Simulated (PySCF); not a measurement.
**FrS at B3LYP**

Level: B3LYP. Fr cc-pVTZ-X2C, S cc-pVTZ-DK; spin-free X2C with a Gaussian nucleus (PySCF 2.14).

| Quantity | Value |
| --- | --- |
| state | ²Π (doublet), unpaired electrons π ↑ |
| bond length | 5.973 bohr |
| harmonic wavenumber | 182 cm⁻¹ |
| force constant | 0.543 mdyn/Å |
| rotational constant Be | 0.06034 cm⁻¹ |
| anharmonicity ωexe | 0.577 cm⁻¹ |
| vibration–rotation constant αe | 0.000269 cm⁻¹ |
| well depth De to Fr + S | 59.0 kcal/mol |
| dissociation energy D0 | 58.7 kcal/mol |
| bond order (Mayer) | 0.78 |
| dipole moment (positive dipole means Fr(−)S(+)) | -9.99 D |

These are scalar-relativistic numbers at best; spin–orbit coupling would shift them, the dissociation energy most. The state is the lowest determinant that a PBE0 search found; another state may lie lower at other levels.
